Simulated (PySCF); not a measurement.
H$_{3}$GaO, singlet, geometry from GFN2-xTB (such geometries of metal compounds can be far from the true shape).

The PySCF input:
```python
from pyscf import gto, scf, dft

mol = gto.Mole()
mol.atom = '''
    Ga   -0.21071693   -0.27596319    0.04454223
    H     0.16577503   -1.15990945    1.24355872
    H    -1.39257967   -0.51237495   -0.92330813
    O     0.81459134    1.04833989   -0.15503156
    H     1.24229875    1.84042425   -0.46080738
'''
mol.basis = 'cc-pvdz'
mol.verbose = 4
mol.max_memory = 1800
mol.build()

mf = dft.RKS(mol)
mf.xc = 'pbe'
mf = mf.density_fit(auxbasis='def2-universal-jkfit')
mf.kernel()
```

Q: Estimate the HOMO-LUMO gap that DF-PBE/cc-pVDZ in PySCF returns for this input.

A: 4.61 eV

Q: What HOMO energy does DF-PBE/cc-pVDZ give?

A: -6.16 eV

Q: Give the number of basis functions at the level DF-PBE/cc-pVDZ.

A: 56

Q: Estimate the total energy that DF-PBE/cc-pVDZ returns for this input.

A: -2001.4566 Eh
